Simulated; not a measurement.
Species: C3+. Configuration: [He] 2s1.

All-electron calculation, scalar-relativistic Kohn-Sham, PBEsol, spin-polarised, spherical densities, point nucleus; open shells are filled with parallel spins first. Program: a radial shooting solver on a logarithmic mesh with Libxc functionals.

Energy parts (hartree):
| part | energy |
|---|---|
| total | -34.59271 |
| kinetic | 34.55407 |
| electron-nucleus | -74.68204 |
| Hartree | 9.32418 |
| exchange-correlation | -3.78892 |

Orbitals (lengths in bohr, moments of r in powers of bohr):
1s up: occ. 1; eigenvalue (hartree) -12.15142; <r^2> 0.09850
1s down: occ. 1; eigenvalue (hartree) -12.11358; <r^2> 0.09831
2s up: occ. 1; eigenvalue (hartree) -2.11123; <r^2> 1.898

The highest occupied level is 2s up at -57.449 eV. Summed over all electrons, <r^2> = 2.095 bohr^2, which gives a Langevin (diamagnetic) susceptibility term of -1.66 x 10^-6 cm^3/mol. Spin moment in Bohr magnetons: 1. For comparison, the ionisation energy in NIST's Atomic Spectra Database is 64.494 eV (measured). In exact Kohn-Sham theory the highest level is minus the ionisation energy, but local and semilocal functionals leave it too shallow, through self-interaction and a potential that decays too fast; potentials with the right tail come closer.

Cost: the calculation behind this took 0.05 s (wall time) on one thread (processor not recorded).
